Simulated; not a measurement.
Consider the formal hydrolysis of a B–C bond: `BS/C=C/BC` + H₂O → `CBO` + `BSC=C`.

Program: an electronic-structure code. Geometries: PBE0-D4/def2-TZVP. ΔE: electronic, gas phase. CBS: MP2 limit from def2 TZ/QZ plus the TZ coupled-cluster correction, frozen cores. This one scheme is used for every species. Functionals use def2-TZVPP. B3LYP here is the variant with VWN-RPA as its local correlation; programs differ in this. Each species was taken in one conformer, which may not be the lowest.

| level | ΔE (kcal/mol) | difference from CCSD(T)/CBS |
| --- | --- | --- |
| r2SCAN-D4 | -27.5 | -0.9 |
| PBE0-D4 | -26.5 | 0.1 |
| B3LYP-D4 | -27.6 | -1.0 |
| ωB97X-V | -28.4 | -1.8 |
| B2PLYP | -28.6 | -2.0 |
| PBE | -27.5 | -0.9 |
| PBE0 | -27.6 | -1.0 |
| HF/def2-TZVPP | -30.5 | -3.9 |
| MP2/def2-TZVPP | -26.6 | 0.0 |
| SCS-MP2/def2-TZVPP | -27.7 | -1.1 |
| CCSD/def2-TZVPP | -28.2 | -1.6 |
| MP2/def2-QZVPP | -26.0 | 0.6 |
| SCS-MP2/def2-QZVPP | -27.1 | -0.5 |
| HF/CBS(def2) | -30.4 | -3.8 |
| MP2/CBS(def2) | -25.6 | 1.0 |
| CCSD/CBS(def2) | -27.2 | -0.6 |
| CCSD(T)/CBS | -26.6 | 0 |

Largest T1 diagnostic among the species: 0.014.

In def2-TZVPP, CCSD(T) changes the Hartree–Fock value by +2.9 kcal/mol (the triples alone add +0.6 kcal/mol) and MP2 changes it by +3.9 kcal/mol. The D4 term adds +1.7 kcal/mol with B3LYP and +1.0 kcal/mol with PBE0; it sums over pairs of atoms, weighted by their polarisabilities, and B3LYP, whose exchange is more repulsive, gets the larger term.

CCSD(T)/CBS has its own doubt, a few kJ/mol and more with outer-core shells, so smaller differences from it don't rank the levels.

Wall-clock times of runs on species here (3 to 14 atoms): CCSD(T)/def2-QZVPP single point, 1.4 s on 2 threads; r2SCAN-D4/def2-TZVPP single point (4 runs), 0.45 to 5 s each on 2 to 4 threads; PBE0-D4/def2-TZVP relaxation (4 runs), 0.8 to 39 s each on 2 to 4 threads; PBE0-D4/def2-TZVP vibrational analysis (3 runs), 0.8 s to 1.8 min each on 2 threads. The processor was AMD EPYC 7B13 (where recorded). Some hosts were shared, and the program was a development build.
